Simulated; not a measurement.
Cost and result for the atomization energy of C$_{2}$H$_{5}$NZn (`[CH3][Zn][CH]=N`) (9 atoms, 8 bonds).

```tsv
atom	x (Å)	y (Å)	z (Å)
C1	-1.960	0.321	0.258
Zn2	-0.094	-0.194	0.141
C3	1.813	-0.660	-0.014
N4	2.716	-0.005	-0.630
H5	-2.595	-0.390	-0.276
H6	-2.124	1.311	-0.176
H7	-2.290	0.352	1.300
H8	2.188	-1.575	0.466
H9	2.346	0.840	-1.068
```

Charge 0, multiplicity 1. For Zn the d shell is correlated and the shells below it are frozen. Scalar relativity is left out up to krypton. The geometry is a stationary point of PBE0-D4/def2-TZVP. It is one conformer, not always the lowest. Program: an electronic-structure code. All runs use 4 threads of an Arm Neoverse V2 on a shared host. Times are those of one run each, without the atoms' runs, and a repeat can differ threefold. Electronic energies, without spin–orbit coupling; frozen cores. CCSD(T)/CBS adds CCSD(T) − MP2 in def2-TZVPP to the MP2 limit, and its time is that of the two runs behind it. T1 = 0.015. With those shells the extrapolation isn't a true limit. B3LYP takes the VWN-RPA correlation (the form of Gaussian; ORCA's B3LYP/G).

CCSD(T)/CBS is a level of theory with its own doubt, some kJ/mol a heavy atom from the limit and from the frozen cores, so smaller differences don't rank the functionals.

```tsv
level	functions	wall time
PBE-D4/def2-TZVPP (with forces)	227	1.8 s
PBE0-D4/def2-TZVPP	227	2.1 s
B3LYP-D4/def2-TZVPP (with forces)	227	3.3 s
r2SCAN-D4/def2-TZVPP (with forces)	227	3.5 s
B2PLYP/def2-TZVPP	227	3.5 s
ωB97X-V/def2-TZVPP	227	5.5 s
ωB97M-V/def2-TZVPP (with forces)	227	7.5 s
MP2/def2-QZVPP	421	13 s
CCSD(T)/def2-TZVPP	227	76 s
CCSD(T)/CBS(def2)	–	89 s
```

Q: What atomization energy does each give, and how far from CCSD(T)/CBS? (Estimate.)

A: The calculation gave: 
```tsv
level	atomization (kJ/mol)	difference from CCSD(T)/CBS	per bond
PBE-D4/def2-TZVPP (with forces)	3129.3	93.6	11.7
PBE0-D4/def2-TZVPP	3057.8	22.1	2.8
B3LYP-D4/def2-TZVPP (with forces)	3041.4	5.7	0.7
r2SCAN-D4/def2-TZVPP (with forces)	3054.2	18.5	2.3
B2PLYP/def2-TZVPP	3013.9	-21.8	-2.7
ωB97X-V/def2-TZVPP	3057.8	22.1	2.8
ωB97M-V/def2-TZVPP (with forces)	3054.4	18.7	2.3
MP2/def2-QZVPP	3056.3	20.6	2.6
CCSD(T)/def2-TZVPP	2955.9	-79.8	-10.0
CCSD(T)/CBS(def2)	3035.7	0.0	0.0
```

From PBE to PBE0 (25 % exact exchange), in def2-TZVPP and without D4, the atomization energy moves by −69.5 kJ/mol: exact exchange takes away binding that semilocal exchange gives to molecules. The D4 term adds +20.5 kJ/mol with B3LYP and +10.7 kJ/mol with PBE0; it sums over pairs of atoms, weighted by their polarisabilities, and B3LYP, whose exchange is more repulsive, gets the larger term. In def2-TZVPP, CCSD(T) changes the Hartree–Fock value by +847.0 kJ/mol (the triples alone add +54.7 kJ/mol) and MP2 changes it by +899.2 kJ/mol; breaking electron pairs costs correlation energy, which Hartree–Fock lacks.
